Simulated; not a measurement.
Nudged elastic band run: H4HfO3S

Input:

```yaml
crystal:
  periodic: [false, false, false]
  atoms:
    - { symbol: Hf, position_ang: [-0.069353, -0.091288, 0.10199] }
    - { symbol: O, position_ang: [-1.345216, 0.498952, -1.239369] }
    - { symbol: S, position_ang: [1.76744, -1.377358, -1.024936] }
    - { symbol: H, position_ang: [2.108203, -0.324475, -1.828829] }
    - { symbol: O, position_ang: [0.692795, 1.46552, 0.980029] }
    - { symbol: O, position_ang: [-0.828131, -1.360597, 1.358452] }
    - { symbol: H, position_ang: [-2.024232, 0.816055, -1.849985] }
    - { symbol: H, position_ang: [1.044719, 2.212378, 1.482318] }
    - { symbol: H, position_ang: [-1.346122, -1.839188, 2.020433] }
basis:
  gaussian: { orbitals: def2-SVP }
hamiltonian:
  xc: blyp
neb:
  order_check: false
  images: 7
  f_tol: 0.05
  max_iterations: 60
  final_atoms:
    - { symbol: Hf, position_ang: [0.04618869, -0.16562269, 0.39439975] }
    - { symbol: O, position_ang: [-0.75897458, 0.19706967, -1.70846533] }
    - { symbol: S, position_ang: [1.89158826, -1.17114162, -0.52703911] }
    - { symbol: H, position_ang: [0.08068691, -0.16655112, -2.1103333] }
    - { symbol: O, position_ang: [0.43943436, 1.60418132, 1.16831868] }
    - { symbol: O, position_ang: [-0.99797225, -1.33644298, 1.58919401] }
    - { symbol: H, position_ang: [-0.91585133, 1.07942358, -2.10560461] }
    - { symbol: H, position_ang: [1.18955742, 2.19612072, 1.34611381] }
    - { symbol: H, position_ang: [-0.97455448, -2.23703788, 1.9535191] }
  initial_path:
    images:
      - { positions_ang: [[-0.069353, -0.091288, 0.10199], [-1.345216, 0.498952, -1.239369], [1.76744, -1.377358, -1.024936], [2.108203, -0.324475, -1.828829], [0.692795, 1.46552, 0.980029], [-0.828131, -1.360597, 1.358452], [-2.024232, 0.816055, -1.849985], [1.044719, 2.212378, 1.482318], [-1.346122, -1.839188, 2.020433]] }
      - { positions_ang: [[-0.0105779, -0.17226344, 0.25624883], [-1.19979193, 0.48969198, -1.32040279], [1.76927988, -1.23378548, -0.99764289], [1.68103561, -0.2481742, -1.81155893], [0.63327187, 1.43577411, 1.04811454], [-0.81728715, -1.47591373, 1.39689536], [-1.73978589, 0.90987921, -1.93182287], [1.01135114, 2.1295387, 1.25976115], [-1.32739263, -1.83474815, 2.1005106]] }
      - { positions_ang: [[0.0481972, -0.25323887, 0.41050767], [-1.05436786, 0.48043197, -1.40143658], [1.77111976, -1.09021297, -0.97034979], [1.25386823, -0.17187341, -1.79428885], [0.57374874, 1.40602821, 1.11620008], [-0.80644329, -1.59123045, 1.43533872], [-1.45533979, 1.00370342, -2.01366075], [0.97798327, 2.04669939, 1.0372043], [-1.30866326, -1.83030829, 2.1805882]] }
      - { positions_ang: [[0.1069723, -0.33421431, 0.5647665], [-0.90894379, 0.47117195, -1.48247036], [1.77295964, -0.94664045, -0.94305668], [0.82670084, -0.09557261, -1.77701878], [0.51422561, 1.37628232, 1.18428561], [-0.79559944, -1.70654718, 1.47378208], [-1.17089368, 1.09752763, -2.09549862], [0.94461541, 1.96386009, 0.81464745], [-1.28993388, -1.82586844, 2.26066579]] }
      - { positions_ang: [[0.1657474, -0.41518974, 0.71902533], [-0.76351972, 0.46191194, -1.56350415], [1.77479952, -0.80306793, -0.91576357], [0.39953345, -0.01927182, -1.7597487], [0.45470249, 1.34653642, 1.25237115], [-0.78475558, -1.82186391, 1.51222544], [-0.88644758, 1.19135184, -2.1773365], [0.91124755, 1.88102078, 0.5920906], [-1.27120451, -1.82142859, 2.34074339]] }
      - { positions_ang: [[0.13585772, -0.35279798, 0.63786894], [-0.76238344, 0.39570137, -1.59974445], [1.8039967, -0.89508635, -0.81858246], [0.31982182, -0.05609164, -1.84739485], [0.45088545, 1.41094765, 1.23135803], [-0.83805975, -1.70050868, 1.53146758], [-0.89379852, 1.16336977, -2.15940352], [0.98082501, 1.95979577, 0.7805964], [-1.197042, -1.92533091, 2.24393732]] }
      - { positions_ang: [[0.10596804, -0.29040621, 0.55671254], [-0.76124715, 0.3294908, -1.63598474], [1.83319389, -0.98710477, -0.72140134], [0.24011018, -0.09291147, -1.935041], [0.44706842, 1.47535887, 1.21034492], [-0.89136392, -1.57915345, 1.55070973], [-0.90114945, 1.13538771, -2.14147055], [1.05040248, 2.03857075, 0.96910221], [-1.12287949, -2.02923323, 2.14713125]] }
      - { positions_ang: [[0.07607837, -0.22801445, 0.47555614], [-0.76011086, 0.26328024, -1.67222504], [1.86239108, -1.07912319, -0.62422023], [0.16039855, -0.12973129, -2.02268715], [0.44325139, 1.5397701, 1.1893318], [-0.94466809, -1.45779821, 1.56995187], [-0.90850039, 1.10740564, -2.12353758], [1.11997995, 2.11734574, 1.15760801], [-1.04871699, -2.13313556, 2.05032518]] }
      - { positions_ang: [[0.04618869, -0.16562269, 0.39439975], [-0.75897458, 0.19706967, -1.70846533], [1.89158826, -1.17114162, -0.52703911], [0.08068691, -0.16655112, -2.1103333], [0.43943436, 1.60418132, 1.16831868], [-0.99797225, -1.33644298, 1.58919401], [-0.91585133, 1.07942358, -2.10560461], [1.18955742, 2.19612072, 1.34611381], [-0.97455448, -2.23703788, 1.9535191]] }
```

Command:

```bash
$ dft run input.yaml --threads 2 --pin off --max-ram 3072MiB --backend cpu --events-out ev --progress --plain --runs-dir out
```

Output, in part (warnings, iteration lines, the closing report on the highest movable image, with atoms numbered from 0):

```
NEB end point (image 0): max|allowed force component| = 2.368e-2 eV/Å (the criterion of neb.relax_end_points is 1.000e-2)
NEB end point (image 8): max|allowed force component| = 2.398e-2 eV/Å (the criterion of neb.relax_end_points is 1.000e-2)
NEB iter   1: max|band force component| = 1.926e1 eV/Å  barrier→ = 3.7086 eV  barrier← = 2.4370 eV  Δτ_max = 0.2000 Å  (282 SCF iters)
NEB iter   2: max|band force component| = 2.664e0 eV/Å  barrier→ = 2.1064 eV  barrier← = 0.8348 eV  Δτ_max = 0.1983 Å  (278 SCF iters)
NEB iter   3: max|band force component| = 3.193e0 eV/Å  barrier→ = 1.8212 eV  barrier← = 0.5497 eV  Δτ_max = 0.1036 Å  (262 SCF iters)
NEB iter   4: max|band force component| = 2.356e0 eV/Å  barrier→ = 1.9140 eV  barrier← = 0.6424 eV  Δτ_max = 0.0499 Å  (246 SCF iters)
NEB iter   5: max|band force component| = 1.999e0 eV/Å  barrier→ = 1.7615 eV  barrier← = 0.4900 eV  Δτ_max = 0.0501 Å  (225 SCF iters)
NEB iter   6: max|band force component| = 1.772e0 eV/Å  barrier→ = 1.6130 eV  barrier← = 0.3415 eV  Δτ_max = 0.1001 Å  (229 SCF iters)
NEB iter   7: max|band force component| = 1.217e0 eV/Å  barrier→ = 1.5896 eV  barrier← = 0.3180 eV  Δτ_max = 0.1991 Å  (234 SCF iters)
NEB iter   8: max|band force component| = 1.333e0 eV/Å  barrier→ = 1.6560 eV  barrier← = 0.3845 eV  Δτ_max = 0.0995 Å  (242 SCF iters)
NEB iter   9: max|band force component| = 9.276e-1 eV/Å  barrier→ = 1.6194 eV  barrier← = 0.3479 eV  Δτ_max = 0.0989 Å  (226 SCF iters)
NEB iter  10: max|band force component| = 6.316e-1 eV/Å  barrier→ = 1.4783 eV  barrier← = 0.2068 eV  Δτ_max = 0.0999 Å  (229 SCF iters)
NEB iter  11: max|band force component| = 7.433e-1 eV/Å  barrier→ = 1.4045 eV  barrier← = 0.1329 eV  Δτ_max = 0.1919 Å  (235 SCF iters)
NEB iter  12: max|band force component| = 5.630e-1 eV/Å  barrier→ = 1.4276 eV  barrier← = 0.1560 eV  Δτ_max = 0.2000 Å  (249 SCF iters)
NEB iter  13: max|band force component| = 6.292e-1 eV/Å  barrier→ = 1.5170 eV  barrier← = 0.2454 eV  Δτ_max = 0.1019 Å  (248 SCF iters)
NEB iter  14: max|band force component| = 5.469e-1 eV/Å  barrier→ = 1.4314 eV  barrier← = 0.1598 eV  Δτ_max = 0.0999 Å  (250 SCF iters)
NEB iter  15: max|band force component| = 3.817e-1 eV/Å  barrier→ = 1.4132 eV  barrier← = 0.1416 eV  CI = image 6  Δτ_max = 0.0987 Å  (231 SCF iters)
NEB iter  16: max|band force component| = 3.867e-1 eV/Å  barrier→ = 1.4131 eV  barrier← = 0.1416 eV  CI = image 6  Δτ_max = 0.1007 Å  (222 SCF iters)
NEB iter  17: max|band force component| = 2.882e-1 eV/Å  barrier→ = 1.4358 eV  barrier← = 0.1642 eV  CI = image 6  Δτ_max = 0.1011 Å  (228 SCF iters)
NEB iter  18: max|band force component| = 2.456e-1 eV/Å  barrier→ = 1.4565 eV  barrier← = 0.1849 eV  CI = image 6  Δτ_max = 0.0989 Å  (234 SCF iters)
NEB iter  19: max|band force component| = 1.075e-1 eV/Å  barrier→ = 1.4409 eV  barrier← = 0.1693 eV  CI = image 6  Δτ_max = 0.1024 Å  (218 SCF iters)
NEB iter  20: max|band force component| = 2.335e-1 eV/Å  barrier→ = 1.4294 eV  barrier← = 0.1578 eV  CI = image 6  Δτ_max = 0.0521 Å  (225 SCF iters)
NEB iter  21: max|band force component| = 1.308e-1 eV/Å  barrier→ = 1.4258 eV  barrier← = 0.1543 eV  CI = image 6  Δτ_max = 0.0520 Å  (219 SCF iters)
NEB iter  22: max|band force component| = 1.172e-1 eV/Å  barrier→ = 1.4206 eV  barrier← = 0.1491 eV  CI = image 6  Δτ_max = 0.0522 Å  (218 SCF iters)
NEB iter  23: max|band force component| = 1.634e-1 eV/Å  barrier→ = 1.4160 eV  barrier← = 0.1444 eV  CI = image 6  Δτ_max = 0.0262 Å  (212 SCF iters)
NEB iter  24: max|band force component| = 5.213e-2 eV/Å  barrier→ = 1.4140 eV  barrier← = 0.1424 eV  CI = image 6  Δτ_max = 0.0525 Å  (223 SCF iters)
NEB iter  25: max|band force component| = 5.962e-2 eV/Å  barrier→ = 1.4108 eV  barrier← = 0.1392 eV  CI = image 6  Δτ_max = 0.0262 Å  (216 SCF iters)
NEB iter  26: max|band force component| = 5.657e-2 eV/Å  barrier→ = 1.4096 eV  barrier← = 0.1380 eV  CI = image 6  Δτ_max = 0.0262 Å  (227 SCF iters)
NEB iter  27: max|band force component| = 7.979e-2 eV/Å  barrier→ = 1.4085 eV  barrier← = 0.1369 eV  CI = image 6  Δτ_max = 0.0131 Å  (222 SCF iters)
NEB iter  28: max|band force component| = 8.889e-2 eV/Å  barrier→ = 1.4080 eV  barrier← = 0.1365 eV  CI = image 6  Δτ_max = 0.0065 Å  (228 SCF iters)
NEB iter  29: max|band force component| = 2.111e-2 eV/Å  barrier→ = 1.4078 eV  barrier← = 0.1362 eV  CI = image 6  Δτ_max = 0.0131 Å  (232 SCF iters)
NEB iter  30: max|band force component| = 3.532e-2 eV/Å  barrier→ = 1.4074 eV  barrier← = 0.1358 eV  CI = image 6  Δτ_max = 0.0000 Å  (258 SCF iters)
Total energy: -18343.87574154 eV, -674.1249995760 hartree
Atom 0 at    -0.010015    -0.107017     0.337002 Å, force     0.008679     0.016858     0.000772 eV/Å
Atom 1 at    -0.829213     0.167229    -1.648573 Å, force    -0.003246     0.000525    -0.002188 eV/Å
Atom 2 at     1.746742    -1.010860    -0.928152 Å, force     0.002128    -0.006604     0.000129 eV/Å
Atom 3 at     0.275915    -0.327618    -1.771210 Å, force    -0.003992    -0.001911     0.003684 eV/Å
Atom 4 at     0.463011     1.584391     1.205244 Å, force     0.007844    -0.009391    -0.008219 eV/Å
Atom 5 at    -0.923619    -1.348874     1.538388 Å, force    -0.006827     0.006624     0.003936 eV/Å
Atom 6 at    -0.853389     1.000110    -2.161115 Å, force     0.000687     0.000415    -0.001223 eV/Å
Atom 7 at     1.179737     2.212724     1.391631 Å, force    -0.009842     0.002229     0.005860 eV/Å
Atom 8 at    -1.049064    -2.170085     2.036889 Å, force     0.004569    -0.008745    -0.002750 eV/Å
Dipole moment:    -0.487462     0.507673     0.116300 e Å
```

The forces met the threshold. The band force fell under the threshold earlier too, but the program's further tests of the path sent the band on. A vibrational analysis at the climbing image gives one clearly imaginary mode, 1028i cm⁻¹: a first-order saddle point. The orbitals stay closed-shell, which can raise the energy where a bond breaks towards radicals; this wasn't checked here.

Final band (atoms are numbered from 1 in the order of the input):

```tsv
image	path coordinate (Å)	energy (kJ/mol)	S3–H4 (Å)	O2–H4 (Å)
0	0.00	0.0	1.37	3.60
1	0.50	1.0	1.37	3.33
2	0.99	4.1	1.37	3.06
3	1.49	10.7	1.37	2.79
4	1.99	24.7	1.37	2.39
5	2.49	64.0	1.43	1.83
6	2.99	135.8	1.83	1.22
7	3.33	125.0	2.25	1.03
8	3.68	122.7	2.61	1.00
```

The run took 9 min on 2 threads of Arm Neoverse V1, on a shared host, peak memory 0.16 GiB.
